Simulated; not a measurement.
Values are calculated unless marked as measured or tabulated.
Isoelectronic series with 65 electrons, each ion in its NIST ground configuration. Code: a radial shooting solver on a logarithmic mesh with Libxc functionals. Model: Dirac Kohn-Sham, LDA (Slater exchange, Perdew-Wang correlation), spin-unpolarised, spherical densities, finite nucleus; open shells fill j = l - 1/2 first; Fermi nuclear charge, rms radius of each element as measured or else 0.836 A^(1/3) + 0.57 fm. Total energies (hartree) and orbital eigenvalues (eV):

| ion | configuration | E (hartree) | 4f7/2 | 4f5/2 |
|---|---|---|---|---|
| Tb | [Xe] 4f9 6s2 | -11710.2675 | -2.7560 | -3.5396 |
| Er3+ | [Xe] 4f11 | -13088.4915 | -35.1373 | -36.2966 |
| Lu6+ | [Kr] 4d10 4f13 5s2 5p4 | -14560.6190 | -92.9959 | -94.6417 |
| W9+ | [Kr] 4d10 4f14 5s2 5p3 | -16130.9176 | -171.3580 | -173.6793 |
| Ir12+ | [Kr] 4d10 4f14 5s2 5p3 | -17800.6467 | -274.8131 | -278.0617 |
| Hg15+ | [Kr] 4d10 4f14 5s2 5p3 | -19572.1391 | -396.0111 | -400.4005 |
| Bi18+ | [Kr] 4d10 4f14 5s2 5p3 | -21448.7748 | -534.0701 | -539.8430 |
| Rn21+ | [Kr] 4d10 4f14 5s2 5p3 | -23434.1256 | -688.4486 | -695.8787 |
| Ac24+ | [Kr] 4d10 4f14 5s2 5p3 | -25533.3566 | -858.7812 | -868.1749 |
| U27+ | [Kr] 4d10 4f14 5s2 5p3 | -27750.2925 | -1044.814 | -1056.512 |
| Am30+ | [Kr] 4d10 4f14 5s2 5p3 | -30091.9665 | -1246.347 | -1260.726 |
| Cf33+ | [Kr] 4d10 4f14 5s2 5p3 | -32565.4563 | -1463.224 | -1480.696 |
| Md36+ | [Kr] 4d10 4f14 5s2 5p3 | -35177.0482 | -1695.323 | -1716.342 |

Timing: 13 timed runs behind this took 0.13 to 0.17 s of wall time each (median 0.15 s), on one thread (processor not recorded).
